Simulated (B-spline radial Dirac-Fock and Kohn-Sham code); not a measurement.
**Kohn-Sham estimates against Dirac-Fock for the levels of Fr⁷⁰⁺**

System: Fr⁷⁰⁺, [Ne] 3s2 3p5.

The density-functional columns are spherical, spin-unpolarised Dirac-Kohn-Sham results without Breit or QED terms: −ε is minus the orbital energy of the initial state and ΔSCF the difference of two total energies. The reference in the last column comes from Dirac-Fock ΔSCF + Breit + QED. All numbers are from a radial atomic solver, in eV; a selection of levels is shown. The Kohn-Sham columns are given as differences from the reference. For the 1s level of heavy atoms much of the gap between ΔSCF and the reference is the Breit and QED part, -606.5 eV here; for other levels the error of the functional can be larger.

| level | LDA −ε − DF | LDA ΔSCF − DF | Dirac-Fock |
| --- | --- | --- | --- |
| K | -164.8 | +601.2 | 107189.9 |
| L1 | -204.9 | -17.7 | 24476.2 |
| L2 | -137.3 | +94.2 | 23796.3 |
| M1 | -85.3 | -7.9 | 9688.3 |
| M2,3 | -58.8 | +19.2 | 8907.0 |

Values without a named source are computed, but for edge energies of neutral atoms, which are taken from tables.
